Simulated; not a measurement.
Consider the silylene loss: `CB([SiH3])Cl` → `CBCl` + `[SiH2]`.

Program: an electronic-structure code. Geometries: PBE0-D4/def2-TZVP. ΔE: electronic, gas phase. CBS: MP2 limit from def2 TZ/QZ plus the TZ coupled-cluster correction, frozen cores. This one scheme is used for every species.

`CB([SiH3])Cl`:

Z-matrix (Å, degrees):
```
C
B 1 1.552
H 1 1.095 2 111.1
H 1 1.099 2 107.6 3 -114.2
H 1 1.091 2 114.7 3 125.2
Si 2 2.026 1 124.7 3 45.7
Cl 2 1.759 1 119.5 3 -134.8
H 6 1.490 2 108.9 1 -113.3
H 6 1.489 2 110.6 1 128.1
H 6 1.490 2 112.4 1 6.5
```

`CBCl`:

```xyz
7

C     0.469   -0.466   -0.287
B    -0.483    0.614    0.284
Cl   -1.803    0.202    1.357
H     0.268   -1.481    0.054
H     1.506   -0.202   -0.047
H     0.417   -0.441   -1.383
H    -0.373    1.774    0.022
```

`[SiH2]`:

```xyz
3

Si   -0.608   -0.182   -0.322
H    -0.261    0.603    0.939
H     0.869   -0.420   -0.618
```

```tsv
level	ΔE (kJ/mol)
MP2/def2-TZVPP	224.3
CCSD(T)/def2-TZVPP	209.6
```

What does CCSD(T)/CBS give? (Best estimate.)

Computed: +216.5 kJ/mol. The listed levels differ from it by 7.8, -6.9 kJ/mol.

Largest T1 diagnostic among the species: 0.014.

In def2-TZVPP, CCSD(T) changes the Hartree–Fock value by +21.9 kJ/mol (the triples alone add +5.8 kJ/mol) and MP2 changes it by +36.6 kJ/mol. At CCSD(T), def2-SVP lies −13.3 kJ/mol from the extrapolated value and def2-TZVPP −6.9 kJ/mol. From BLYP to BHLYP (50 % exact exchange), in def2-TZVPP and without D4, ΔE moves by +17.6 kJ/mol.

CCSD(T)/CBS has its own doubt, a few kJ/mol and more with outer-core shells, so smaller differences from it don't rank the levels.

Wall-clock times of runs on species here (3 to 10 atoms): CCSD(T)/def2-SVP single point (3 runs), 0.15 to 5.5 s each; PBE0-D4/def2-TZVPP single point (3 runs), 0.25 to 6.5 s each; PBE0-D4/def2-TZVP relaxation (3 runs), 1.3 s to 4.2 min each; CCSD(T)/def2-TZVPP single point (3 runs), 0.35 s to 2.1 min each; PBE0-D4/def2-TZVP vibrational analysis (3 runs), 0.9 s to 7.9 min each. They ran on 2 threads (processor not recorded). The program was a development build.
